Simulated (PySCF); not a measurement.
## Steps of a relaxation of Ac(amd)3

Ac(amd)3 (singlet; a saddle point, relaxed within its symmetry). PySCF 2.14.0, RKS BP86, Ac Stuttgart RSC 1997 with ECP60, N def2-SVP, C def2-SVP, H def2-SVP; non-relativistic Hamiltonian with scalar-relativistic core potentials where named; density fitting; no spin-orbit coupling. Origin of the start: template. Columns: position (Å) and force (eV/Å). Energies are counted from the last step; some of the 8 steps are shown. Forces carry noise of the integration grid, about 0.01 to 0.03 eV/Å.

Run from Python with OMP_NUM_THREADS=4. Where DIIS fails, smearing, a level shift and second-order steps follow.
It took 4.1 min on 4 threads of Intel(R) Xeon(R) CPU @ 2.80GHz (Skylake/Cascade Lake) (shared host), from the converged density of the start.

```xyz
19
step 0  E = 0.249 eV
Ac    0.0000    0.0000    0.0000     0.00    0.00    0.00
N     2.4168    0.0000    1.1350    -1.15    0.00    0.36
N     2.4168    0.0000   -1.1350    -1.15    0.00   -0.36
C     3.0968    0.0000    0.0000     0.06    0.00    0.00
H     4.1967    0.0000    0.0000     0.67    0.00    0.00
H     2.9167    0.0000    2.0200     0.50    0.00    0.02
H     2.9167    0.0000   -2.0200     0.50    0.00   -0.02
N    -1.2084    2.0930    1.1350     0.57   -0.99    0.35
N    -1.2084    2.0930   -1.1350     0.57   -0.99   -0.35
C    -1.5484    2.6819    0.0000    -0.03    0.05    0.00
H    -2.0983    3.6345    0.0000    -0.33    0.58    0.00
H    -1.4584    2.5260    2.0200    -0.25    0.43    0.02
H    -1.4584    2.5260   -2.0200    -0.25    0.43   -0.02
N    -1.2084   -2.0930    1.1350     0.57    0.99    0.35
N    -1.2084   -2.0930   -1.1350     0.57    0.99   -0.35
C    -1.5484   -2.6819    0.0000    -0.03   -0.05    0.00
H    -2.0984   -3.6345    0.0000    -0.33   -0.58    0.00
H    -1.4584   -2.5260    2.0200    -0.25   -0.43    0.02
H    -1.4584   -2.5260   -2.0200    -0.25   -0.43   -0.02
```

```xyz
19
step 2  E = 0.028 eV
Ac    0.0000    0.0000    0.0000     0.00    0.00    0.00
N     2.3733    0.0000    1.1455     0.11    0.00    0.21
N     2.3733    0.0000   -1.1455     0.11    0.00   -0.21
C     3.0637    0.0000    0.0000    -0.13    0.00    0.00
H     4.1909    0.0000    0.0000    -0.23    0.00    0.00
H     2.9539    0.0000    1.9946    -0.04    0.00   -0.19
H     2.9539    0.0000   -1.9946    -0.04    0.00    0.19
N    -1.1866    2.0553    1.1455    -0.06    0.09    0.20
N    -1.1866    2.0553   -1.1455    -0.06    0.09   -0.20
C    -1.5318    2.6533    0.0000     0.07   -0.11    0.00
H    -2.0954    3.6294    0.0000     0.12   -0.20    0.00
H    -1.4769    2.5582    1.9946     0.02   -0.03   -0.19
H    -1.4769    2.5582   -1.9946     0.02   -0.03    0.19
N    -1.1866   -2.0553    1.1455    -0.06   -0.09    0.20
N    -1.1866   -2.0553   -1.1455    -0.06   -0.09   -0.20
C    -1.5319   -2.6532    0.0000     0.07    0.11    0.00
H    -2.0955   -3.6294    0.0000     0.12    0.20    0.00
H    -1.4770   -2.5582    1.9946     0.02    0.03   -0.19
H    -1.4770   -2.5582   -1.9946     0.02    0.03    0.19
```

```xyz
19
step 5  E = 0.000 eV
Ac    0.0000    0.0000    0.0000     0.00    0.00    0.00
N     2.3535    0.0000    1.1535    -0.01    0.00   -0.01
N     2.3535    0.0000   -1.1535    -0.01    0.00    0.01
C     3.0283    0.0000    0.0000    -0.01    0.00    0.00
H     4.1481    0.0000    0.0000     0.00    0.00    0.00
H     2.9598    0.0000    1.9787     0.00    0.00    0.01
H     2.9598    0.0000   -1.9787     0.00    0.00   -0.01
N    -1.1767    2.0382    1.1535     0.00   -0.01   -0.01
N    -1.1767    2.0382   -1.1535     0.00   -0.01    0.01
C    -1.5141    2.6226    0.0000     0.01   -0.01    0.00
H    -2.0740    3.5924    0.0000     0.00    0.00    0.00
H    -1.4799    2.5632    1.9787     0.00    0.00    0.01
H    -1.4799    2.5632   -1.9787     0.00    0.00   -0.01
N    -1.1767   -2.0381    1.1535     0.00    0.01   -0.01
N    -1.1767   -2.0381   -1.1535     0.00    0.01    0.01
C    -1.5142   -2.6225    0.0000     0.01    0.01    0.00
H    -2.0741   -3.5923    0.0000     0.00    0.00    0.00
H    -1.4799   -2.5632    1.9787     0.00    0.00    0.01
H    -1.4799   -2.5632   -1.9787     0.00    0.00   -0.01
```

Task: Where does the relaxation end?

Result: It converges at step 7 in D3h:
```xyz
19
step 7  E = 0
Ac    0.0000    0.0000    0.0000
N     2.3513    0.0000    1.1534
N     2.3513    0.0000   -1.1534
C     3.0262    0.0000    0.0000
H     4.1460    0.0000    0.0000
H     2.9560    0.0000    1.9799
H     2.9560    0.0000   -1.9799
N    -1.1756    2.0363    1.1534
N    -1.1756    2.0363   -1.1534
C    -1.5131    2.6208    0.0000
H    -2.0730    3.5905    0.0000
H    -1.4780    2.5599    1.9799
H    -1.4780    2.5599   -1.9799
N    -1.1757   -2.0363    1.1534
N    -1.1757   -2.0363   -1.1534
C    -1.5131   -2.6207    0.0000
H    -2.0730   -3.5905    0.0000
H    -1.4780   -2.5599    1.9799
H    -1.4780   -2.5599   -1.9799
```

Task: How did the contacts change?

Result: 
```csv
contact,start (Å),end (Å)
Ac1–N2 (amd),2.670,2.619
Ac1–N8 (amd),2.670,2.619
Ac1–N14 (amd),2.670,2.619
```
